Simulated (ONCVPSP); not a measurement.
# Building the ONCV potential for palladium (Pd) (PBEsol, scalar-relativistic).

- Element: palladium (Pd)
- Generator: ONCVPSP 4.0.1
- Type: optimised norm-conserving Vanderbilt (ONCV)
- Functional: PBEsol
- Relativity: scalar-relativistic
- Frozen core: [Ar] 3d10
- Valence charge: 18
- Reference configuration: 4s2 4p6 4d10
- Partial waves: 4s: rc 1.35 bohr, ncon 4, nbas 8, qcut 8.7 1/bohr, 2 projectors, debl 1.4 Ha; 4p: rc 1.65 bohr, ncon 4, nbas 9, qcut 9.8 1/bohr, 1 projector; 4d: rc 2.00 bohr, ncon 3, nbas 7, qcut 7 1/bohr, 2 projectors, debl 3 Ha
- Local potential: polynomial inside 1.00 bohr (lpopt 5, dvloc0 -1 Ha)
- Core correction: none

In the s channel the program set the typed energies aside and used -3.133, 0.250 Ha.

Question: Estimate the cutoffs (Ha) at which the residual kinetic energy of the hardest occupied pseudo-wave falls to 1 and 0.1 mHa per electron.

Answer: 30 Ha and 34 Ha.

Question: What does a ghost test show?

Answer: No bound ghost flagged; GHOST(+) flagged for s at 216.6 eV.

Question: Which valence shell sets the plane-wave cutoff?

Answer: 4s: 30 Ha for 1 mHa per electron, against 19 Ha for 4d.

Its largest configuration-test error is +21 meV (4s2 4p6 4d8). 2 of 4 tests not solved or not reliable.

Time and hardware: the ONCVPSP run behind this needed 3.2 s (wall time) on one thread (processor not recorded).
